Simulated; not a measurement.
`C=CC#[C][GaH2]` + `CF` → `FCC#[C][GaH2]` + `C=C`  (formal exchange of groups at a C–C bond)

Computed with an electronic-structure code on PBE0-D4/def2-TZVP structures; ΔE is electronic, products minus reactants. CCSD(T)/CBS is the MP2 limit (def2-TZVPP, def2-QZVPP) plus CCSD(T) − MP2 in def2-TZVPP, frozen cores. This one scheme is used for every species. Functionals use def2-TZVPP. HSE06 is defined as in plane-wave codes. For Ga outer-core shells are correlated without core-valence functions, which leaves a few kJ/mol of doubt a bond. Scalar relativity is left out up to krypton.

`C=CC#[C][GaH2]`:

```xyz
10

C     1.714    1.540   -0.859
C     1.106    1.141    0.259
C     0.098    0.149    0.296
C    -0.770   -0.701    0.358
Ga   -2.135   -2.032    0.440
H     2.481    2.304   -0.832
H     1.459    1.112   -1.821
H     1.381    1.587    1.212
H    -2.589   -2.714   -0.889
H    -2.743   -2.386    1.835
```

`CF`:

```xyz
5

C     0.036    0.049    0.007
F    -0.767   -1.056   -0.160
H     0.856   -0.205    0.683
H    -0.559    0.860    0.434
H     0.434    0.352   -0.964
```

`FCC#[C][GaH2]`:

```xyz
9

F     0.497   -1.936    1.989
C     0.556   -0.565    1.839
C     0.155   -0.149    0.511
C    -0.177    0.222   -0.595
Ga   -0.705    0.785   -2.345
H    -0.100   -0.113    2.590
H     1.585   -0.246    2.039
H    -0.684    2.313   -2.657
H    -1.128   -0.310   -3.371
```

`C=C`:

Cartesian coordinates in Å:
```
C 0.622 -0.017 -0.223
C -0.622 0.017 0.223
H 1.395 -0.582 0.287
H 0.921 0.518 -1.118
H -1.395 0.582 -0.287
H -0.921 -0.518 1.118
```

```csv
level,ΔE (kJ/mol),difference from CCSD(T)/CBS
BLYP-D4,27.7,4.9
r2SCAN-D4,26.9,4.1
r2SCAN0-D4,25.3,2.5
HSE06-D4,26.0,3.2
PBE0,24.4,1.6
MP2/def2-SVP,27.7,4.9
MP2/def2-TZVPP,27.0,4.2
CCSD(T)/def2-TZVPP,21.5,-1.3
MP2/def2-QZVPP,27.8,5.0
HF/CBS(def2),18.6,-4.2
CCSD(T)/CBS,22.8,0
```

(1) What do rigid-rotor, harmonic-oscillator terms from PBE0-D4/def2-TZVP frequencies (298.15 K, 1 bar) make of the CCSD(T)/CBS value? (Best estimate.)

Largest T1 diagnostic among the species: 0.013.

## Answers

(1) The calculation gave: ΔZPE = -1.0 kJ/mol, ΔH = +21.5 kJ/mol, ΔS = -9 J/(mol·K), ΔG = +24.0 kJ/mol. Modes under 50 cm⁻¹ make the entropy rough.

Leaving LDA and LC-ωPBE aside and taking each functional with its dispersion term where it has one, the values, not all of them listed here, spread over 10.7 kJ/mol, from ωB97M-V to revPBE-D4. From BLYP to BHLYP (50 % exact exchange), in def2-TZVPP and without D4, ΔE moves by −3.2 kJ/mol. In def2-TZVPP, CCSD(T) changes the Hartree–Fock value by +3.2 kJ/mol (the triples alone add +2.1 kJ/mol) and MP2 changes it by +8.6 kJ/mol.

CCSD(T)/CBS has its own doubt, a few kJ/mol and more with outer-core shells, so smaller differences from it don't rank the levels.

Wall-clock times of runs on species here (5 to 10 atoms): HSE06-D4/def2-TZVPP single point, 0.65 s on 2 threads; PBE-D4/def2-TZVPP single point (4 runs), 0.65 to 1.7 s each on 2 to 4 threads; r2SCAN-D4/def2-TZVPP single point (4 runs), 1.1 to 3.2 s each on 2 to 4 threads; B97M-V/def2-TZVPP single point (4 runs), 1.6 to 6 s each on 2 to 4 threads; MP2/def2-QZVPP single point (2 runs), 14 to 17 s each on 4 threads; PBE0-D4/def2-TZVP vibrational analysis (4 runs), 7.5 s to 1.7 min each on 2 to 4 threads. They ran on various AMD EPYC and Intel Xeon processors (where recorded). Some hosts were shared, and the program was a development build.
